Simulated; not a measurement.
Reactions of C2H7ClO2Si2, SMILES `O[SiH](O)C=C[SiH2]Cl`.

Computed with an electronic-structure code on PBE0-D4/def2-TZVP structures; ΔE is electronic, products minus reactants. CBS: MP2 limit from def2 TZ/QZ plus the TZ coupled-cluster correction, frozen cores. This one scheme is used for every species. Double bonds are as drawn, so ΔE can hold a change between cis and trans. DFT in def2-TZVPP. One conformer a species, not always the lowest.

```
                                                                       reaction  CCSD(T)/CBS(def2) (kcal/mol)
      `O[SiH](O)/C=C\[SiH2]Cl` + `[SiH3]S` → `O[SiH](O)S[SiH3]` + `C=C[SiH2]Cl`                         -16.6
                  `O[SiH](O)/C=C\[SiH2]Cl` + H₂O → `O[SiH](O)O` + `C=C[SiH2]Cl`                         -26.8
               `O[SiH](O)/C=C\[SiH2]Cl` + HCl → dichlorosilane + `C=C[SiH](O)O`                         -22.3
`O[SiH](O)/C=C\[SiH2]Cl` + `C[SiH](F)S` → `C[SiH](F)S[SiH](O)O` + `C=C[SiH2]Cl`                             ?
```

Task: Fill in the missing values. (Estimate.)

Result: the program gave: `O[SiH](O)/C=C\[SiH2]Cl` + `C[SiH](F)S` → `C[SiH](F)S[SiH](O)O` + `C=C[SiH2]Cl`: -18.2 kcal/mol.

Largest T1 diagnostic: 0.012, for `C[SiH](F)S[SiH](O)O`.

Wall-clock times of runs on species here: PBE0-D4/def2-TZVP vibrational analysis (9 runs), 0.8 s to 2.9 min each. They ran on 2 to 4 threads of Arm Neoverse V2 (where recorded). Some shared hosts; development build.
